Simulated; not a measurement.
Cu(CO)(SMe) (C₂H₃CuOS). Total charge 0; triplet. Geometry r2SCAN-D4/def2-SVP, that of the neutral singlet; atoms count from 1.

Cartesian coordinates in Å:
```
Cu -0.344 -0.039 1.380
C 0.581 -0.130 2.908
O 1.198 -0.188 3.868
S -1.476 0.070 -0.416
C -0.178 0.071 -1.718
H 0.487 0.942 -1.632
H -0.690 0.125 -2.691
H 0.423 -0.850 -1.698
```

At PBE0-D4/def2-TZVP a singlet of charge 0 lies 2.91 eV below the triplet at the same geometry.

**Question.** Estimate the Mulliken populations from the PBE0/def2-TZVP orbitals of the program.

**Answer.** 
| atom | charge (e) | spin (α − β) | d electrons |
| --- | --- | --- | --- |
| Cu1 | 0.10 | 0.34 | 9.67 |
| C2 | -0.20 | 0.48 | – |
| O3 | -0.10 | 0.19 | – |
| S4 | 0.06 | 0.90 | – |
| C5 | -0.31 | -0.03 | – |
| H6 | 0.16 | 0.04 | – |
| H7 | 0.13 | 0.03 | – |
| H8 | 0.16 | 0.04 | – |
Mulliken values and Mayer orders depend strongly on the basis.

**Question.** Where does the spin sit?

**Answer.** Summed by element: Cu 0.34, C 0.45, O 0.19, S 0.90, H 0.11, of 2 unpaired in all. Largest on single atoms: S4 0.90, C2 0.48, Cu1 0.34.

**Question.** And the Mayer bond orders between bonded heavy atoms (over 0.3)?

**Answer.** Cu1–C2 0.97 (1.79 Å); Cu1–S4 1.07 (2.13 Å); C2–O3 2.17 (1.14 Å); S4–C5 0.92 (1.84 Å).
